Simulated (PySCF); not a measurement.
# Pr(IV) with different ligands

Computed with PySCF 2.14.0, PBE0, def2-SVP on the ligands, density fitting, scalar-relativistic core potentials, no spin-orbit coupling, vacuum. The metal has lcecp-2-SVP with ECP47. Each complex is relaxed within the symmetry of a template of the same shape. Distances are means of the shortest metal–ligand contacts, charges and spins Mulliken's; removal energies are rigid, with the ligand's formal charge and no counterpoise, so too large; for an anion taken off a cation in vacuum most of it is the attraction of opposite charges, and multiply charged cations can part far more cheaply with an electron moved from ligand to metal. lcecp potentials hold a fixed number of 4f electrons in the core, out of states, spins and gaps. Ligands: NC cyanide bound by N, NCS thiocyanate bound by N.

```json
{"complex": "[PrBr2]2+", "point group": "C2v", "M–first ligand (Å)": "2.476", "charge on M (e)": "1.61", "removal of one first-named ligand (eV)": "21.30", "strongest infrared band, degenerate modes summed (cm⁻¹)": "324", "unstable modes (below −25 cm⁻¹)": "0"}
{"complex": "[Pr(OH)2]2+", "point group": "C2v", "M–first ligand (Å)": "1.920", "charge on M (e)": "1.94", "removal of one first-named ligand (eV)": "26.42", "strongest infrared band, degenerate modes summed (cm⁻¹)": "3638", "unstable modes (below −25 cm⁻¹)": "0"}
{"complex": "[PrH2]2+", "point group": "C2v", "M–first ligand (Å)": "1.864", "charge on M (e)": "1.87", "removal of one first-named ligand (eV)": "24.25", "strongest infrared band, degenerate modes summed (cm⁻¹)": "644", "unstable modes (below −25 cm⁻¹)": "0"}
{"complex": "[PrCl2]2+", "point group": "C2v", "M–first ligand (Å)": "2.331", "charge on M (e)": "1.73", "removal of one first-named ligand (eV)": "22.56", "strongest infrared band, degenerate modes summed (cm⁻¹)": "459", "unstable modes (below −25 cm⁻¹)": "0"}
{"complex": "[Pr(NCS)2]2+", "point group": "C2v", "M–first ligand (Å)": "2.017", "charge on M (e)": "1.69", "removal of one first-named ligand (eV)": "20.33", "strongest infrared band, degenerate modes summed (cm⁻¹)": "1874", "unstable modes (below −25 cm⁻¹)": "0"}
{"complex": "[Pr(CN)2]2+", "point group": "C2v", "M–first ligand (Å)": "2.183", "charge on M (e)": "1.96", "removal of one first-named ligand (eV)": "20.98", "strongest infrared band, degenerate modes summed (cm⁻¹)": "2187", "unstable modes (below −25 cm⁻¹)": "0"}
```

Task: A further member has point group C2v, M–first ligand (Å) 2.041, charge on M (e) 2.01, removal of one first-named ligand (eV) 21.36, strongest infrared band, degenerate modes summed (cm⁻¹) 1850, unstable modes (below −25 cm⁻¹) 0. Which complex is it?

Result: [Pr(NC)2]2+. This is one of several that fit.

One start shape was tried for each, so a minimum needn't be the lowest isomer. Oxidation states forced by the potential, rare, strongly oxidising or of another configuration in reality: [PrBr2]2+, [Pr(OH)2]2+, [Pr(NC)2]2+, [PrH2]2+, [PrCl2]2+, [Pr(NCS)2]2+, [Pr(CN)2]2+.

Run times: 28 timed runs behind this (inputs of 3 to 7 atoms) needed 0.1 to 81 s of wall time each (median 12 s), on 2 threads of various AMD EPYC, Arm Neoverse and Intel Xeon processors. The hosts were shared with other jobs.
